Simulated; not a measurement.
Results of a calculation; reference values are marked as such.
Species: the mendelevium ion Md9+. Configuration: [Rn] 5f6. Code: a radial shooting solver on a logarithmic mesh with Libxc functionals. Model: scalar-relativistic Kohn-Sham, BLYP, spin-polarised, spherical densities, finite nucleus; open shells are filled with parallel spins first (spin-orbit coupling, left out, can overturn this in heavy ions); Fermi nuclear charge, rms radius 5.89 fm (estimated from 0.836 A^(1/3) + 0.57 fm). Some entries of the table are withheld. Estimate them.

| orbital | occ. | eigenvalue (hartree) | <r^2> (bohr^2) |
|---|---|---|---|
| 1s down | 1 | -5379.461 | 0.0001988 |
| 1s up | 1 | -5379.461 | 0.0001988 |
| 2s up | 1 | -1048.687 | 0.002931 |
| 2s down | 1 | -1048.685 | 0.002931 |
| 2p up | 3 | -840.2308 | 0.002774 |
| 2p down | 3 | -840.2290 | 0.002774 |
| 3s up | 1 | -276.9424 | 0.01883 |
| 3s down | 1 | -276.8977 | 0.01882 |
| 3p up | 3 | -220.2796 | 0.02105 |
| 3p down | 3 | -220.2317 | 0.02105 |
| 3d up | 5 | -178.0141 | 0.01770 |
| 3d down | 5 | -177.9760 | 0.01770 |
| 4s up | 1 | -78.59040 | 0.08514 |
| 4s down | 1 | -78.56225 | 0.08515 |
| 4p up | 3 | -60.14219 | 0.1023 |
| 4p down | 3 | -60.11875 | 0.1022 |
| 4d up | 5 | -44.03876 | 0.1104 |
| 4d down | 5 | -44.01214 | 0.1104 |
| 4f up | 7 | -27.88025 | 0.1038 |
| 4f down | 7 | -27.83766 | 0.1037 |
| 5s up | 1 | -22.70014 | 0.3427 |
| 5s down | 1 | -22.56714 | 0.3412 |
| 5p up | 3 | -16.71281 | 0.4394 |
| 5p down | 3 | -16.54811 | 0.4377 |
| 5d up | 5 | -11.07347 | 0.5713 |
| 5d down | 5 | -10.89190 | 0.5707 |
| 6s up | 1 | -7.44048 | 1.384 |
| 6s down | 1 | -7.30911 | 1.405 |
| 5f up | 6 | -5.73697 | 0.8908 |
| 6p up | 3 | -5.68399 | 1.902 |
| 6p down | 3 | -5.59156 | 1.938 |
| 5f down | 0 | -5.56169 | 0.9066 |
| 6d up | 0 | -4.00201 | (1) |
| 6d down | 0 | -3.94794 | (2) |
| 7s up | 0 | -3.49384 | 4.911 |
| 7s down | 0 | -3.46330 | 4.982 |

Answer. 
(1) 6d up <r^2> (bohr^2): 2.870
(2) 6d down <r^2> (bohr^2): 2.935

The calculation behind this took 0.36 s of wall time on one thread (processor not recorded).
